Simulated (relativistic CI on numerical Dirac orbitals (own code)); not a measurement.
Line list: Electric-dipole lines, Ds LXIX

Computed by Dirac-Coulomb-Breit CI, KLI orbitals optimised for each configuration, model QED (radiative potential, 1s self-energy scaled to tabulated hydrogen-like ionisation energies), unscaled Slater integrals (own radial code, finite nucleus).

CI space (outside the closed core [Ar] 3d10): 4s2.4p6.4d6, 4s2.4p6.4d5.4f, 4s2.4p5.4d7, 4s2.4p5.4d6.4f, 4s.4p6.4d7, 4s.4p6.4d6.4f, 4s2.4p6.4d5.5s, 4s2.4p6.4d4.4f.5s, 4s2.4p6.4d5.5d, 4s2.4p6.4d5.6s, 4s.4p6.4d6.5s, 4p6.4d8, 4p5.4d9, 4p5.4d8.4f, 4s2.4p6.4d4.5s2, 4s2.4p6.4d3.4f.5s2, 4s2.4p5.4d4.4f.5s2, 4s.4p6.4d4.4f.5s2. Double excitations out of closed p, d and f shells are left out; levels of such configurations are missing from the list, as are those of other unlisted configurations, and high levels can miss mixing partners.

```
λ vac (Å)                  Lower                       Upper   A (s⁻¹)  log gf  S velocity/length
   21.709   4s2.4p6.4d6 3F_4 [1]  4s2.4p6.4d5.4f 1F°_3 [135]  6.98e+12    0.54               0.83
   21.798   4s2.4p6.4d6 3F_4 [1]  4s2.4p6.4d5.4f 3D°_3 [131]  3.45e+12    0.24               0.83
   21.803   4s2.4p6.4d6 3F_4 [1]  4s2.4p6.4d5.4f 3F°_4 [130]  1.64e+12    0.02               0.87
   21.820   4s2.4p6.4d6 5D_4 [5]  4s2.4p6.4d5.4f 3F°_4 [311]  3.74e+12    0.38               0.86
   21.870   4s2.4p6.4d6 5D_4 [5]  4s2.4p6.4d5.4f 3F°_3 [306]  7.45e+12    0.57               0.84
   21.929   4s2.4p6.4d6 3F_4 [1]  4s2.4p6.4d5.4f 3F°_4 [126]  1.20e+13    0.89               0.84
   21.942   4s2.4p6.4d6 3P_2 [2]  4s2.4p6.4d5.4f 1F°_3 [135]  4.42e+12    0.35               0.87
   22.014   4s2.4p6.4d6 3P_0 [3]  4s2.4p6.4d5.4f 3D°_1 [149]  1.02e+13    0.35               0.84
   22.044   4s2.4p6.4d6 3G_5 [7]  4s2.4p6.4d5.4f 3F°_4 [311]  5.07e+12    0.52               0.82
   22.070   4s2.4p6.4d6 5D_1 [6]  4s2.4p6.4d5.4f 3D°_2 [301]  6.22e+12    0.36               0.87
   22.135   4s2.4p6.4d6 3P_2 [2]  4s2.4p6.4d5.4f 3P°_2 [127]  9.04e+12    0.52               0.82
   22.141   4s2.4p6.4d6 3G_5 [7]  4s2.4p6.4d5.4f 3G°_5 [302]  6.15e+12    0.70               0.83
   22.141   4s2.4p6.4d6 3H_6 [8]  4s2.4p6.4d5.4f 3G°_5 [302]  3.37e+12    0.44               0.76
   22.145  4s2.4p6.4d6 1G_4 [13]  4s2.4p6.4d5.4f 3G°_4 [352]  4.59e+12    0.48               0.85
   22.174  4s2.4p6.4d6 3F_3 [14]  4s2.4p6.4d5.4f 3G°_4 [352]  6.73e+12    0.65               0.89
   22.183   4s2.4p6.4d6 3P_2 [2]  4s2.4p6.4d5.4f 3D°_3 [125]  4.13e+12    0.33               0.86
   22.187   4s2.4p6.4d6 3H_6 [8]  4s2.4p6.4d5.4f 3H°_6 [299]  3.40e+12    0.51               0.84
   22.213   4s2.4p6.4d6 5D_3 [4]  4s2.4p6.4d5.4f 3D°_3 [278]  5.50e+12    0.45               0.84
   22.267   4s2.4p6.4d6 3H_6 [8]  4s2.4p6.4d5.4f 3H°_6 [291]  4.61e+12    0.65               0.83
   22.274   4s2.4p6.4d6 3P_2 [2]  4s2.4p6.4d5.4f 3F°_3 [121]  2.61e+12    0.13               0.84
   22.316   4s2.4p6.4d6 3F_4 [1]  4s2.4p6.4d5.4f 3G°_5 [111]  9.16e+12    0.88               0.88
   22.355   4s2.4p6.4d6 5D_3 [4]  4s2.4p6.4d5.4f 5F°_4 [269]  3.41e+12    0.36               0.87
   22.356   4s2.4p6.4d6 5D_4 [5]  4s2.4p6.4d5.4f 5F°_4 [269]  2.53e+12    0.23               0.84
   22.376  4s2.4p6.4d6 1G_4 [13]  4s2.4p6.4d5.4f 3H°_5 [337]  6.38e+12    0.72               0.88
   22.396   4s2.4p6.4d6 5D_4 [5]  4s2.4p6.4d5.4f 5F°_5 [263]  5.10e+12    0.63               0.88
   22.439   4s2.4p6.4d6 3H_6 [8]  4s2.4p6.4d5.4f 3I°_7 [279]  8.92e+12    1.00               0.94
   22.499  4s2.4p6.4d6 3D_3 [10]  4s2.4p6.4d5.4f 3G°_4 [296]  4.61e+12    0.50               0.87
   22.625   4s2.4p6.4d6 3G_5 [7]  4s2.4p6.4d5.4f 3H°_6 [264]  5.13e+12    0.71               0.90
   22.625   4s2.4p6.4d6 3H_6 [8]  4s2.4p6.4d5.4f 3H°_6 [264]  2.21e+12    0.34               0.78
   28.698   4s2.4p6.4d6 3H_6 [8]  4s2.4p6.4d5.4f 3I°_7 [138]  1.17e+12    0.34               0.93
```

Terms are leading LS components. Brackets give the number of a level in order of energy, since labels repeat. The list gives strong lines, with weight on those to low levels, among the lowest 400 of 8057 levels, so that lines to higher ones, which can be the strongest, are missing. Levels whose partners in the same complex of configurations lie outside the list can be far off, and so can their lines. Rates are taken at the computed energies, electric ones in the length gauge. A velocity-to-length ratio far from 1 marks an uncertain rate.

At this charge energies of transitions that change n are usually good to better than 1 %, and those within a shell (Δn = 0) to a few per cent.

LS names give the leading component of a level, which can be under half, so a name can repeat, a term be missing and a line seem to break the LS rules.

Time and hardware: the run behind this took 13 s (wall time) on one thread of Intel Xeon Platinum 8375C (Ice Lake). The host was shared, so the time is rough.
